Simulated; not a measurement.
# Nudged elastic band run: Cl₂H₄OSSn

Input:

```yaml
crystal:
  periodic: [false, false, false]
  atoms:
    - { symbol: Sn, position_ang: [-0.243508, 0.216128, 0.213046] }
    - { symbol: H, position_ang: [0.148582, 0.811721, 1.765719] }
    - { symbol: Cl, position_ang: [1.571714, -0.315407, -1.2303] }
    - { symbol: O, position_ang: [-1.202692, 1.727954, -0.668219] }
    - { symbol: H, position_ang: [-1.471083, 1.485901, -1.576589] }
    - { symbol: Cl, position_ang: [-1.741037, -1.630651, 0.113373] }
    - { symbol: S, position_ang: [1.459998, -2.335617, 1.925639] }
    - { symbol: H, position_ang: [2.077073, -2.329262, 0.71029] }
    - { symbol: H, position_ang: [0.376553, -2.987267, 1.416241] }
basis:
  gaussian: { orbitals: def2-SVP }
hamiltonian:
  xc: pbe
neb:
  order_check: false
  images: 7
  f_tol: 0.05
  max_iterations: 60
  final_atoms:
    - { symbol: Sn, position_ang: [0.10000444, -1.17059547, -0.91926388] }
    - { symbol: H, position_ang: [0.29997221, 1.0303463, 2.56253047] }
    - { symbol: Cl, position_ang: [1.54625108, 0.1002953, -2.28434916] }
    - { symbol: O, position_ang: [-0.59239097, -0.06990725, 0.60030404] }
    - { symbol: H, position_ang: [-1.14286569, 0.66898414, 0.27032101] }
    - { symbol: Cl, position_ang: [-1.70575802, -1.79868069, -2.30649624] }
    - { symbol: S, position_ang: [1.19502026, -3.01321807, 0.18433227] }
    - { symbol: H, position_ang: [0.74081458, -2.52205408, 1.37613308] }
    - { symbol: H, position_ang: [0.53455212, 1.41832982, 3.1856884] }
  initial_path:
    images:
      - { positions_ang: [[-0.243508, 0.216128, 0.213046], [0.148582, 0.811721, 1.765719], [1.571714, -0.315407, -1.2303], [-1.202692, 1.727954, -0.668219], [-1.471083, 1.485901, -1.576589], [-1.741037, -1.630651, 0.113373], [1.459998, -2.335617, 1.925639], [2.077073, -2.329262, 0.71029], [0.376553, -2.987267, 1.416241]] }
      - { positions_ang: [[-0.18971824, 0.15447348, 0.14864546], [0.15889416, 0.65235432, 1.83026827], [1.71579706, -0.271602, -1.1912533], [-1.15432193, 1.67340339, -0.68942611], [-1.59975539, 1.43227462, -1.39523238], [-1.61769899, -1.73562269, -0.04668106], [1.46418818, -2.28330235, 1.66351311], [1.72775641, -2.56563316, 0.7718296], [0.47045875, -2.41284561, 1.5775364]] }
      - { positions_ang: [[-0.13592847, 0.09281897, 0.08424492], [0.16920632, 0.49298765, 1.89481754], [1.85988011, -0.22779699, -1.15220659], [-1.10595186, 1.61885277, -0.71063322], [-1.72842777, 1.37864824, -1.21387576], [-1.49436099, -1.84059437, -0.20673512], [1.46837836, -2.23098771, 1.40138722], [1.37843981, -2.80200433, 0.8333692], [0.56436449, -1.83842423, 1.73883181]] }
      - { positions_ang: [[-0.08213871, 0.03116445, 0.01984438], [0.17951847, 0.33362097, 1.95936681], [2.00396317, -0.18399199, -1.11315989], [-1.05758179, 1.56430216, -0.73184033], [-1.85710016, 1.32502186, -1.03251914], [-1.37102298, -1.94556606, -0.36678917], [1.47256853, -2.17867306, 1.13926132], [1.02912322, -3.03837549, 0.8949088], [0.65827024, -1.26400284, 1.90012721]] }
      - { positions_ang: [[-0.02834894, -0.03049006, -0.04455616], [0.18983063, 0.17425429, 2.02391609], [2.14804623, -0.14018698, -1.07411319], [-1.00921171, 1.50975154, -0.75304744], [-1.98577255, 1.27139548, -0.85116252], [-1.24768498, -2.05053774, -0.52684323], [1.47675871, -2.12635841, 0.87713543], [0.67980662, -3.27474666, 0.9564484], [0.75217599, -0.68958146, 2.06142262]] }
      - { positions_ang: [[0.0037394, -0.31551642, -0.26323309], [0.21736603, 0.38827729, 2.15856968], [1.99759744, -0.08006641, -1.37667218], [-0.90500653, 1.11483684, -0.41470957], [-1.77504583, 1.12079265, -0.57079164], [-1.36220324, -1.98757348, -0.97175648], [1.4063241, -2.34807333, 0.70393464], [0.69505861, -3.08657351, 1.06136957], [0.69777002, -0.16260364, 2.34248907]] }
      - { positions_ang: [[0.03582775, -0.60054277, -0.48191002], [0.24490142, 0.60230029, 2.29322328], [1.84714865, -0.01994584, -1.67923117], [-0.80080134, 0.71992215, -0.0763717], [-1.56431912, 0.97018981, -0.29042076], [-1.4767215, -1.92460922, -1.41666973], [1.33588948, -2.56978824, 0.53073385], [0.7103106, -2.89840037, 1.16629074], [0.64336405, 0.36437418, 2.62355551]] }
      - { positions_ang: [[0.06791609, -0.88556912, -0.70058695], [0.27243681, 0.8163233, 2.42787687], [1.69669986, 0.04017473, -1.98179017], [-0.69659616, 0.32500745, 0.26196617], [-1.3535924, 0.81958698, -0.01004987], [-1.59123976, -1.86164495, -1.86158299], [1.26545487, -2.79150315, 0.35753306], [0.72556259, -2.71022723, 1.27121191], [0.58895809, 0.891352, 2.90462196]] }
      - { positions_ang: [[0.10000444, -1.17059547, -0.91926388], [0.29997221, 1.0303463, 2.56253047], [1.54625108, 0.1002953, -2.28434916], [-0.59239097, -0.06990725, 0.60030404], [-1.14286569, 0.66898414, 0.27032101], [-1.70575802, -1.79868069, -2.30649624], [1.19502026, -3.01321807, 0.18433227], [0.74081458, -2.52205408, 1.37613308], [0.53455212, 1.41832982, 3.1856884]] }
```

Launched with:

```bash
$ dft run input.yaml --threads 2 --pin off --max-ram 3072MiB --backend cpu --events-out ev --progress --plain --runs-dir out
```

Output, in part (warnings, iteration lines, the closing report on the highest movable image, with atoms numbered from 0):

```
NEB end point (image 0): max|allowed force component| = 9.875e-3 eV/Å (the criterion of neb.relax_end_points is 1.000e-2)
NEB end point (image 8): max|allowed force component| = 4.968e-3 eV/Å (the criterion of neb.relax_end_points is 1.000e-2)
NEB iter   1: max|band force component| = 4.920e1 eV/Å  barrier→ = 15.3668 eV  barrier← = 15.5680 eV  Δτ_max = 0.2000 Å  (288 SCF iters)
NEB iter   2: max|band force component| = 1.196e1 eV/Å  barrier→ = 3.3901 eV  barrier← = 3.5913 eV  Δτ_max = 0.2000 Å  (230 SCF iters)
NEB iter   3: max|band force component| = 8.220e0 eV/Å  barrier→ = 1.6040 eV  barrier← = 1.8052 eV  Δτ_max = 0.2000 Å  (227 SCF iters)
NEB iter   4: max|band force component| = 2.542e0 eV/Å  barrier→ = 1.2296 eV  barrier← = 1.4309 eV  Δτ_max = 0.1979 Å  (221 SCF iters)
NEB iter   5: max|band force component| = 9.870e-1 eV/Å  barrier→ = 0.9810 eV  barrier← = 1.1822 eV  Δτ_max = 0.2000 Å  (211 SCF iters)
NEB iter   6: max|band force component| = 1.456e0 eV/Å  barrier→ = 1.0207 eV  barrier← = 1.2219 eV  Δτ_max = 0.1010 Å  (208 SCF iters)
NEB iter   7: max|band force component| = 8.513e-1 eV/Å  barrier→ = 0.8890 eV  barrier← = 1.0903 eV  Δτ_max = 0.1000 Å  (204 SCF iters)
NEB iter   8: max|band force component| = 7.407e-1 eV/Å  barrier→ = 0.8392 eV  barrier← = 1.0405 eV  CI = image 4  Δτ_max = 0.2000 Å  (200 SCF iters)
NEB iter   9: max|band force component| = 7.546e-1 eV/Å  barrier→ = 0.8194 eV  barrier← = 1.0207 eV  CI = image 4  Δτ_max = 0.2000 Å  (198 SCF iters)
NEB iter  10: max|band force component| = 7.463e-1 eV/Å  barrier→ = 0.8930 eV  barrier← = 1.0943 eV  CI = image 4  Δτ_max = 0.2000 Å  (205 SCF iters)
NEB iter  11: max|band force component| = 8.503e-1 eV/Å  barrier→ = 1.1368 eV  barrier← = 1.3380 eV  CI = image 4  Δτ_max = 0.1972 Å  (207 SCF iters)
NEB iter  12: max|band force component| = 7.733e-1 eV/Å  barrier→ = 1.3955 eV  barrier← = 1.5968 eV  CI = image 4  Δτ_max = 0.1979 Å  (206 SCF iters)
NEB iter  13: max|band force component| = 1.064e0 eV/Å  barrier→ = 1.7136 eV  barrier← = 1.9149 eV  CI = image 4  Δτ_max = 0.1031 Å  (212 SCF iters)
NEB iter  14: max|band force component| = 5.142e-1 eV/Å  barrier→ = 1.5941 eV  barrier← = 1.7953 eV  CI = image 4  Δτ_max = 0.1587 Å  (199 SCF iters)
NEB iter  15: max|band force component| = 2.768e-1 eV/Å  barrier→ = 1.4981 eV  barrier← = 1.6994 eV  CI = image 4  Δτ_max = 0.0997 Å  (199 SCF iters)
NEB iter  16: max|band force component| = 1.469e-1 eV/Å  barrier→ = 1.4817 eV  barrier← = 1.6830 eV  CI = image 4  Δτ_max = 0.1044 Å  (197 SCF iters)
NEB iter  17: max|band force component| = 1.469e-1 eV/Å  barrier→ = 1.4745 eV  barrier← = 1.6758 eV  CI = image 4  Δτ_max = 0.0525 Å  (195 SCF iters)
NEB iter  18: max|band force component| = 9.835e-2 eV/Å  barrier→ = 1.4692 eV  barrier← = 1.6704 eV  CI = image 4  Δτ_max = 0.0524 Å  (188 SCF iters)
NEB iter  19: max|band force component| = 5.110e-2 eV/Å  barrier→ = 1.4672 eV  barrier← = 1.6685 eV  CI = image 4  Δτ_max = 0.0526 Å  (196 SCF iters)
NEB iter  20: max|band force component| = 5.490e-2 eV/Å  barrier→ = 1.4676 eV  barrier← = 1.6689 eV  CI = image 4  Δτ_max = 0.0262 Å  (198 SCF iters)
NEB iter  21: max|band force component| = 5.310e-2 eV/Å  barrier→ = 1.4670 eV  barrier← = 1.6682 eV  CI = image 4  Δτ_max = 0.0262 Å  (191 SCF iters)
NEB iter  22: max|band force component| = 7.155e-2 eV/Å  barrier→ = 1.4659 eV  barrier← = 1.6671 eV  CI = image 4  Δτ_max = 0.0131 Å  (189 SCF iters)
NEB iter  23: max|band force component| = 6.396e-2 eV/Å  barrier→ = 1.4654 eV  barrier← = 1.6666 eV  CI = image 4  Δτ_max = 0.0131 Å  (190 SCF iters)
NEB iter  24: max|band force component| = 3.534e-2 eV/Å  barrier→ = 1.4648 eV  barrier← = 1.6661 eV  CI = image 4  Δτ_max = 0.0131 Å  (182 SCF iters)
NEB iter  25: max|band force component| = 3.436e-2 eV/Å  barrier→ = 1.4643 eV  barrier← = 1.6655 eV  CI = image 4  Δτ_max = 0.0261 Å  (31 SCF iters)
NEB iter  26: max|band force component| = 4.411e-2 eV/Å  barrier→ = 1.4630 eV  barrier← = 1.6642 eV  CI = image 4  Δτ_max = 0.0518 Å  (29 SCF iters)
NEB iter  27: max|band force component| = 9.606e-2 eV/Å  barrier→ = 1.4598 eV  barrier← = 1.6610 eV  CI = image 4  Δτ_max = 0.1071 Å  (30 SCF iters)
NEB iter  28: max|band force component| = 7.776e-2 eV/Å  barrier→ = 1.4513 eV  barrier← = 1.6526 eV  CI = image 4  Δτ_max = 0.1061 Å  (194 SCF iters)
NEB iter  29: max|band force component| = 1.299e-1 eV/Å  barrier→ = 1.4422 eV  barrier← = 1.6435 eV  CI = image 4  Δτ_max = 0.0523 Å  (195 SCF iters)
NEB iter  30: max|band force component| = 9.808e-2 eV/Å  barrier→ = 1.4371 eV  barrier← = 1.6384 eV  CI = image 4  Δτ_max = 0.0523 Å  (196 SCF iters)
NEB iter  31: max|band force component| = 6.374e-2 eV/Å  barrier→ = 1.4324 eV  barrier← = 1.6337 eV  CI = image 4  Δτ_max = 0.0523 Å  (193 SCF iters)
NEB iter  32: max|band force component| = 6.715e-2 eV/Å  barrier→ = 1.4281 eV  barrier← = 1.6293 eV  CI = image 4  Δτ_max = 0.0523 Å  (194 SCF iters)
NEB iter  33: max|band force component| = 7.854e-2 eV/Å  barrier→ = 1.4236 eV  barrier← = 1.6248 eV  CI = image 4  Δτ_max = 0.0262 Å  (191 SCF iters)
NEB iter  34: max|band force component| = 7.555e-2 eV/Å  barrier→ = 1.4214 eV  barrier← = 1.6226 eV  CI = image 4  Δτ_max = 0.0262 Å  (190 SCF iters)
NEB iter  35: max|band force component| = 7.726e-2 eV/Å  barrier→ = 1.4191 eV  barrier← = 1.6204 eV  CI = image 4  Δτ_max = 0.0523 Å  (189 SCF iters)
NEB iter  36: max|band force component| = 6.664e-2 eV/Å  barrier→ = 1.4148 eV  barrier← = 1.6160 eV  CI = image 4  Δτ_max = 0.1044 Å  (188 SCF iters)
NEB iter  37: max|band force component| = 6.117e-2 eV/Å  barrier→ = 1.4064 eV  barrier← = 1.6076 eV  CI = image 4  Δτ_max = 0.1044 Å  (194 SCF iters)
NEB iter  38: max|band force component| = 5.410e-2 eV/Å  barrier→ = 1.3991 eV  barrier← = 1.6003 eV  CI = image 4  Δτ_max = 0.1047 Å  (193 SCF iters)
NEB iter  39: max|band force component| = 7.576e-2 eV/Å  barrier→ = 1.3922 eV  barrier← = 1.5934 eV  CI = image 4  Δτ_max = 0.0527 Å  (196 SCF iters)
NEB iter  40: max|band force component| = 6.812e-2 eV/Å  barrier→ = 1.3884 eV  barrier← = 1.5896 eV  CI = image 4  Δτ_max = 0.0523 Å  (194 SCF iters)
NEB iter  41: max|band force component| = 5.232e-2 eV/Å  barrier→ = 1.3853 eV  barrier← = 1.5866 eV  CI = image 4  Δτ_max = 0.0523 Å  (196 SCF iters)
NEB iter  42: max|band force component| = 4.179e-2 eV/Å  barrier→ = 1.3822 eV  barrier← = 1.5835 eV  CI = image 4  Δτ_max = 0.0000 Å  (397 SCF iters)
Total energy: -43795.23706035 eV, -1609.4452764898 hartree
Atom 0 at     0.204466    -0.324266    -0.218175 Å, force    -0.029003    -0.022295     0.023510 eV/Å
Atom 1 at     0.899325     0.259683     1.525585 Å, force     0.005693     0.001387     0.001500 eV/Å
Atom 2 at     2.084427     0.395917    -1.451457 Å, force     0.019926     0.013639    -0.012342 eV/Å
Atom 3 at    -1.289527     0.970210     0.136956 Å, force     0.013077    -0.015685     0.014111 eV/Å
Atom 4 at    -1.993340     0.749507    -0.511556 Å, force     0.007288    -0.011785     0.001248 eV/Å
Atom 5 at    -1.017828    -1.717111    -1.740789 Å, force     0.002463     0.002788    -0.010010 eV/Å
Atom 6 at     1.110862    -2.367246     1.311232 Å, force    -0.020373     0.000452    -0.002173 eV/Å
Atom 7 at    -0.126191    -2.554692     1.858935 Å, force    -0.006556     0.007592    -0.003325 eV/Å
Atom 8 at     1.103404    -0.768500     1.758468 Å, force     0.007484     0.023907    -0.012520 eV/Å
Dipole moment:    -0.173705    -0.195877     0.432796 e Å
```

The forces met the threshold. The band force fell under the threshold earlier too, but the program's further tests of the path sent the band on. Neighbouring images differ by up to 1.5 eV, so the band resolves the path poorly. A vibrational analysis at the climbing image gives one clearly imaginary mode, 1217i cm⁻¹: a first-order saddle point. The orbitals stay closed-shell, which can raise the energy where a bond breaks towards radicals; this wasn't checked here.

Final band (atoms are numbered from 1 in the order of the input):

```csv
image,path coordinate (Å),energy (eV),Sn1–H2 (Å),S7–H9 (Å),Sn1–S7 (Å)
0,0.00,0.00,1.71,1.36,3.51
1,1.62,0.04,1.71,1.36,3.43
2,3.24,0.08,1.71,1.36,3.64
3,4.86,0.28,1.72,1.36,3.37
4,6.48,1.38,1.97,1.66,2.71
5,8.09,-0.10,3.10,2.87,2.42
6,9.69,-0.19,3.67,4.06,2.41
7,11.30,-0.20,3.96,4.46,2.41
8,12.91,-0.20,4.12,5.39,2.41
```

Time of the run: 7.9 min on 2 threads of Intel(R) Xeon(R) 6975P-C (Granite Rapids) (shared host), peak memory 0.18 GiB.
